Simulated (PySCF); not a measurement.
# Peak assignment

Atom-mapped SMILES (the numbers label the heavy atoms): `[CH2:1]1[CH2:2][CH:3]1[C@:4]12[CH2:5][C@@H:6]3[C@H:7]([CH2:8]1)[C@H:9]23` (H(Xn): hydrogen on atom n). Ha(C1), Ha(C2) are cis to C4 on the ring; Ha(C8) is cis to C6 on the ring; Ha(C5) is cis to C7 on the ring; Hb(C1), Hb(C2) are trans to C4 on the ring; Hb(C8) is trans to C6 on the ring; Hb(C5) is trans to C7 on the ring.

[PySCF: GFN2-xTB geometry; shieldings: GIAO PBE0/pcSseg-1; no solvent; no relativistic terms; fast rotation and ring inversion assumed for equivalent nuclei; one computed conformer]

Scale: TMS for $^{13}$C and $^{1}$H (reference shieldings calculated alike).

(1) Assign these signals to the numbered atoms. $^{13}$C{$^{1}$H} NMR (computed): δ 54.0 (C), 41.5 (CH2), 30.4 (CH), 16.8 (CH), 16.6 (CH), 2.9 (CH2).

(2) Assign these signals to the numbered atoms. $^{1}$H NMR (400 MHz, computed): δ 2.36 (m, 1H), 2.30 (m, 2H), 1.82 (m, 2H), 1.57 (m, 2H), 0.68 (m, 1H), 0.35 (m, 2H), 0.19 (m, 2H).

Results:

(1) 
| δ (ppm) | atoms | environment | reason |
| --- | --- | --- | --- |
| 54.0 | C4 | quaternary sp3 carbon in a ring | aliphatic region, no heteroatom directly attached |
| 41.5 | C5/C8 | sp3 CH2 in a ring | a saturated carbon with 2 carbon neighbours and no heteroatom attached |
| 30.4 | C9 | three-membered-ring carbon | saturated and bonded to C and H only |
| 16.8 | C3 | three-membered-ring carbon | – |
| 16.6 | C6/C7 | three-membered-ring carbon | – |
| 2.9 | C1/C2 | three-membered-ring carbon | – |

C3 and C6/C7 lie closer than the usual error of such a calculation, so a measured spectrum could show them in the other order.

(2) 
```tsv
δ (ppm)	atoms	environment	reason
2.36	H(C9)	hydrogen on a three-membered-ring carbon	–
2.30	Hb(C5)/Hb(C8)	hydrogen on an sp3 CH2 in a ring	–
1.82	Ha(C5)/Ha(C8)	hydrogen on an sp3 CH2 in a ring	far from electronegative atoms and π systems
1.57	H(C6)/H(C7)	hydrogen on a three-membered-ring carbon	cyclopropane-type protons are shielded by the ring
0.68	H(C3)	hydrogen on a three-membered-ring carbon	–
0.35	Hb(C1)/Hb(C2)	hydrogen on a three-membered-ring carbon	–
0.19	Ha(C1)/Ha(C2)	hydrogen on a three-membered-ring carbon	–
```

H(C9) and Hb(C5)/Hb(C8) lie closer than the usual error of such a calculation, so a measured spectrum could show them in the other order.

Shifts are as computed. Against solution values, carbons near 30 ppm lie about +3 ppm off and those near 130 ppm about +5 ppm. Of 1211 compounds with measured shifts, 218 miss one by over three times the rms of a fit or turn the order of signals round; such compounds aren't used in these exercises. Multiplicities follow the n + 1 count of equivalent neighbours, as no J values were calculated; m marks all less simple cases, F and P coupling included.

Timing: the PBE0/pcSseg-1 NMR shielding run behind this (21 atoms in its input) took 41 s of wall time on one thread of Arm Neoverse V1, with a peak memory of 1 GiB. The host was shared with other jobs, which can slow a run.
